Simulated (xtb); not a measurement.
H₃Cl₂HfOSi, charge +3, singlet, at the geometry of the source list (GFN-xTB shapes and energies of metal compounds can be far from the true ones) (the multiplicity is a formal guess); GFN2-xTB run with xtb.

Input for xtb:
```
$ xtb mol.xyz --gfn 2 --chrg 3 --uhf 0 --json

# file mol.xyz
8

Hf     0.95880000     0.02130000     1.49190000
Cl     0.32810000    -0.74760000     3.48090000
Cl     1.31160000     2.18530000     1.86010000
O     -0.33520000    -0.11840000     0.17100000
Si    -0.55710000    -0.29870000    -1.49290000
H     -0.08010000     0.97970000    -2.05070000
H     -1.97430000    -0.58950000    -1.66540000
H      0.34820000    -1.43220000    -1.79480000
```

Problem. Predict the main parts of the log of this xtb run.

Solution. 
```
   ID    Z sym.   atoms
    1   72 Hf     1
    2   17 Cl     2, 3
    3    8 O      4
    4   14 Si     5
    5    1 H      6-8

           -------------------------------------------------
          |                Calculation Setup                |
           -------------------------------------------------

molecular fragmentation (1/2 indicates fragments):
11111112
# atoms in fragment 1/2:     7     1
 fragment masses (1/2) :      295.49        1.01
CMA distance (Bohr)    :   6.765
constraining FC (au)   :  0.0500

           -------------------------------------------------
          |                 G F N 2 - x T B                 |
           -------------------------------------------------

          ...................................................
          :                      SETUP                      :
          :.................................................:
          :  # basis functions                  47          :
          :  # atomic orbitals                  43          :
          :  # shells                           17          :
          :  # electrons                        28          :
          :  max. iterations                   250          :
          :  Hamiltonian                  GFN2-xTB          :
          :  restarted?                      false          :
          :  GBSA solvation                  false          :
          :  PC potential                    false          :
          :  electronic temp.          300.0000000     K    :
          :  accuracy                    1.0000000          :
          :  -> integral cutoff          0.2500000E+02      :
          :  -> integral neglect         0.1000000E-07      :
          :  -> SCF convergence          0.1000000E-05 Eh   :
          :  -> wf. convergence          0.1000000E-03 e    :
          :  Broyden damping             0.4000000          :
          :  net charge                          3          :
          :  unpaired electrons                  0          :
          ...................................................

 iter      E             dE          RMSdq      gap      omega  full diag
   1      7.9078880  0.790789E+01  0.430E+01    1.05       0.0  T
   2     -6.5901288 -0.144980E+02  0.354E+01    0.05       1.0  T
   3    -13.2155887 -0.662546E+01  0.214E+01    0.29       1.0  T
   4    -14.3710948 -0.115551E+01  0.189E+01    0.30       1.0  T
   5    -14.3460945  0.250004E-01  0.166E+01    0.02       1.0  T
   6    -14.7801711 -0.434077E+00  0.175E+01    0.10       1.0  T
   7    -14.8815874 -0.101416E+00  0.165E+01    0.03       1.0  T
   8    -14.9143651 -0.327777E-01  0.165E+01    0.06       1.0  T
   9    -14.8753312  0.390339E-01  0.148E+01    0.04       1.0  T
  10    -15.1867433 -0.311412E+00  0.143E+01    0.10       1.0  T
  11    -15.3267603 -0.140017E+00  0.116E+01    0.01       1.0  T
  12    -15.5845006 -0.257740E+00  0.924E+00    0.01       1.0  T
  13    -15.9138404 -0.329340E+00  0.778E+00    0.06       1.0  T
  14    -15.9766480 -0.628076E-01  0.643E+00    0.05       1.0  T
  15    -15.8712101  0.105438E+00  0.679E+00    0.07       1.0  T
  16    -15.7355469  0.135663E+00  0.834E+00    0.09       1.0  T
  17    -15.6898635  0.456834E-01  0.876E+00    0.09       1.0  T
  18    -15.6883112  0.155226E-02  0.879E+00    0.09       1.0  T
  19    -15.8209669 -0.132656E+00  0.672E+00    0.05       1.0  T
  20    -15.8257387 -0.477174E-02  0.647E+00    0.04       1.0  T
  21    -15.8471733 -0.214346E-01  0.583E+00    0.03       1.0  T
  22    -15.8489997 -0.182641E-02  0.574E+00    0.03       1.0  T
  23    -15.8950134 -0.460137E-01  0.523E+00    0.02       1.0  T
  24    -16.0420103 -0.146997E+00  0.384E+00    0.02       1.0  T
  25    -16.0530784 -0.110681E-01  0.373E+00    0.02       1.0  T
  26    -16.1507321 -0.976536E-01  0.431E+00    0.07       1.0  T
  27    -16.1502145  0.517575E-03  0.434E+00    0.07       1.0  T
  28    -16.1213117  0.289028E-01  0.563E+00    0.09       1.0  T
[...]
         :: total energy             -16.118010752200 Eh    ::
[...]
        11        1.9997           -0.9551323             -25.9905
        12        1.8915           -0.9495897             -25.8396
        13        1.7351           -0.9486597             -25.8143
        14        1.3180           -0.9475001             -25.7828 (HOMO)
        15        1.0558           -0.9469804             -25.7686 (LUMO)
        16                         -0.8231964             -22.4003
        17                         -0.8053173             -21.9138
        18                         -0.8014767             -21.8093
        19                         -0.7861079             -21.3911
        20                         -0.7748185             -21.0839
        21                         -0.7423773             -20.2011
        22                         -0.7298353             -19.8598
        23                         -0.7246079             -19.7176
        24                         -0.7092499             -19.2997
        25                         -0.5851768             -15.9235
       ...                                ...                  ...
        43                          0.2607926               7.0965
      -------------------------------------------------------------
                  HL-Gap            0.0005197 Eh            0.0141 eV
             Fermi-level           -0.9468742 Eh          -25.7658 eV

     #   Z          covCN         q      C6AA      α(0)
     1  72 Hf       2.439     1.101   402.328    53.077
     2  17 Cl       0.732     0.425    87.133    14.278
     3  17 Cl       0.732     0.380    88.288    14.372
     4   8 O        1.466    -0.385    20.728     6.137
     5  14 Si       3.794     0.647    93.360    18.487
     6   1 H        0.915     0.264     0.827     1.423
     7   1 H        0.920     0.309     0.684     1.293
     8   1 H        0.913     0.259     0.844     1.437

 Mol. C6AA /au·bohr⁶  :       2986.443867
 Mol. C8AA /au·bohr⁸  :     259188.016896
 Mol. α(0) /au        :        110.503138

Wiberg/Mayer (AO) data.
largest (>0.10) Wiberg bond orders for each atom

 ---------------------------------------------------------------------------
     #   Z sym  total        # sym  WBO       # sym  WBO       # sym  WBO
 ---------------------------------------------------------------------------
     1  72 Hf   3.649 --     2 Cl   1.316     3 Cl   1.310     4 O    0.886
                             5 Si   0.119
     2  17 Cl   1.704 --     1 Hf   1.316     3 Cl   0.211     4 O    0.119
     3  17 Cl   1.723 --     1 Hf   1.310     2 Cl   0.211     4 O    0.121
     4   8 O    2.359 --     5 Si   1.130     1 Hf   0.886     3 Cl   0.121
                             2 Cl   0.119
     5  14 Si   3.040 --     4 O    1.130     6 H    0.580     8 H    0.565
                             7 H    0.538     1 Hf   0.119
     6   1 H    0.667 --     5 Si   0.580
     7   1 H    0.581 --     5 Si   0.538
     8   1 H    0.636 --     5 Si   0.565
 ---------------------------------------------------------------------------

Topologies differ in total number of bonds
Writing topology from bond orders to xtbtopo.mol

molecular dipole:
                 x           y           z       tot (Debye)
 q only:        1.742       0.178       2.413
   full:        2.127      -0.006       2.741       8.820
molecular quadrupole (traceless):
                xx          xy          yy          xz          yz          zz
 q only:      -17.732       7.016     -18.309      23.805       6.486      36.041
  q+dip:      -18.530       7.858     -17.836      25.529       5.306      36.366
   full:      -16.768       6.906     -19.062      25.680       5.814      35.830

           -------------------------------------------------
          | TOTAL ENERGY              -16.118010752200 Eh   |
          | GRADIENT NORM               0.079277962251 Eh/α |
          | HOMO-LUMO GAP               0.014142080366 eV   |
           -------------------------------------------------

normal termination of xtb
```
